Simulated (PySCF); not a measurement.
Two species compared at the same levels of theory.

First species: C₄H₂NPS.
SMILES: `N#Cc1cscp1`

Second species: C4H2F3OP.
SMILES: `FC(F)(F)c1cocp1`

Levels: CAM-B3LYP/def2-SVPD for dipole moment, HOMO energy, LUMO energy, HOMO–LUMO gap, static isotropic polarisability and electronic spatial extent ⟨r²⟩ about the centre of nuclear charge; TDDFT CAM-B3LYP/def2-SVPD for lowest singlet excitation; TDA CAM-B3LYP/def2-SVPD for lowest triplet excitation (Tamm–Dancoff); GFN2-xTB for rotational constant A and rotational constant C. Geometries: GFN2-xTB. Each species is one conformer at its optimised geometry, gas phase, non-relativistic unless stated. Electronic properties by PySCF.

Dipoles, sizes and rotational constants follow the conformer. The torsions of the flexible species, by atom-mapped SMILES:
- `[F:1][C:2]([F:3])([F:4])[c:5]1[cH:6][o:7][cH:8][p:9]1`: F1–C2–C5–C6 -59°

Values for the first species:

```
Dipole moment                                                     : 4.82 D
HOMO energy                                                       : -8.88 eV
LUMO energy                                                       : -1.00 eV
HOMO–LUMO gap                                                     : 7.88 eV
Lowest singlet excitation                                         : 5.00 eV
Lowest triplet excitation (Tamm–Dancoff)                          : 3.14 eV
Static isotropic polarisability                                   : 90.3 au
Electronic spatial extent ⟨r²⟩ about the centre of nuclear charge : 1002 bohr²
Rotational constant A                                             : 3.895 GHz
Rotational constant C                                             : 1.056 GHz
```

Q: Estimate the same properties for the second species, and the change in each.

A: 
```tsv
property	first	second	second less first
dipole moment	4.82 D	2.78 D	-2.04 D
HOMO energy	-8.88 eV	-8.79 eV	+0.09 eV
LUMO energy	-1.00 eV	-0.37 eV	+0.63 eV
HOMO–LUMO gap	7.88 eV	8.42 eV	+0.54 eV
lowest singlet excitation	5.00 eV	5.55 eV	+0.55 eV
lowest triplet excitation (Tamm–Dancoff)	3.14 eV	3.29 eV	+0.15 eV
static isotropic polarisability	90.3 au	71.7 au	-18.6 au
electronic spatial extent ⟨r²⟩ about the centre of nuclear charge	1002 bohr²	1235 bohr²	+233 bohr²
rotational constant A	3.895 GHz	2.723 GHz	-1.172 GHz
rotational constant C	1.056 GHz	0.877 GHz	-0.179 GHz
```

On the first: The 8 singlets span 5.00 to 6.36 eV, and their oscillator strengths add up to 0.60.

On the second: No computed singlet falls in the visible range (750 to 380 nm, 1.65 to 3.26 eV); S1 lies 2.29 eV above its blue end. In wavenumbers S1 is 44800 cm⁻¹ (1 eV = 8065.54 cm⁻¹).

Timing: of two timed runs behind this (TDDFT CAM-B3LYP/def2-SVPD; inputs of 9 to 11 atoms), the shorter took 13 s of wall time and the longer 41 s, on one thread (processor not recorded).
